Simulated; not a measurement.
All-electron atom: Be3+ in 2s1 (not the ground configuration).

Calculated with a radial shooting solver on a logarithmic mesh with Libxc functionals: Dirac Kohn-Sham, LDA (Slater exchange, Perdew-Wang correlation), spin-unpolarised, spherical densities, point nucleus.

Energy parts (eV):
total: -53.334
kinetic: 52.743
electron-nucleus: -107.179
Hartree: 8.115
exchange-correlation: -7.013

Orbitals (lengths in bohr, moments of r in powers of bohr; r(max) is where P^2 peaks):
| orbital | occ. | eigenvalue (eV) | r(max) | small-component weight |
|---|---|---|---|---|
| 2s1/2 | 1 | -47.3502 | 1.316 | 5.16e-05 |

The highest occupied level is 2s1/2 at -47.350 eV. Summed over all electrons, <r^2> = 2.668 bohr^2, which gives a Langevin (diamagnetic) susceptibility term of -2.11 x 10^-6 cm^3/mol.

The run behind this took 0.02 s on one thread (processor not recorded).
